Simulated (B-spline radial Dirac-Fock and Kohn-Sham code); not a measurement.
**Cf⁴⁵⁺: L3-M45M45 lines in intermediate coupling**

System: californium as Cf⁴⁵⁺, configuration [Kr] 4d10 4f7.

Input of the calculation (task.json; shells as n, l, electrons):

```json
{"items": [{
  "Z": 98,
  "q": 45,
  "cfg": [[1, 0, 2], [2, 0, 2], [2, 1, 6], [3, 0, 2], [3, 1, 6], [3, 2, 10], [4, 0, 2], [4, 1, 6], [4, 2, 10], [4, 3, 7]],
  "A": 251,
  "rrms": 5.8435,
  "do": ["binding", "quiet", "double"]
}]}
```

Run with: `python xray_run.py task.json out`

Calculated with a radial atomic solver, using ΔSCF Dirac-Fock with Breit, self-energy and vacuum polarisation, finite nucleus, configuration average. The two-hole levels come from diagonalising the Coulomb interaction among the jj configurations; intensities are independent-particle Coulomb rates. Kinetic energies are from the vacuum level. No correlation. Open outer shells are spectators and are not coupled to the holes.

| kinetic energy (eV) | J | leading jj holes (weight) | leading LS term (weight) | intensity (%) |
| --- | --- | --- | --- | --- |
| 8877.5 | 0 | M4M4 (1.00) | ³P0 (0.56) | 0.5 |
| 8910.7 | 2 | M4M4 (1.00) | ³F2 (0.64) | 2.7 |
| 9139.3 | 4 | M4M5 (1.00) | ¹G4 (0.83) | 47.2 |
| 9140.4 | 1 | M4M5 (1.00) | ³P1 (1.00) | 0.5 |
| 9146.7 | 2 | M4M5 (1.00) | ³P2 (0.51) | 6.1 |
| 9160.3 | 3 | M4M5 (1.00) | ³F3 (1.00) | 8.0 |
| 9357.8 | 0 | M5M5 (1.00) | ¹S0 (0.56) | 1.5 |
| 9386.3 | 2 | M5M5 (1.00) | ¹D2 (0.49) | 7.8 |
| 9398.1 | 4 | M5M5 (1.00) | ³F4 (0.83) | 25.8 |

The strongest line, by its leading LS label ¹G4, lies at 9139.3 eV. The mean weight of the leading component is 1.00 in jj and 0.71 in LS coupling, so jj labels describe these levels better.
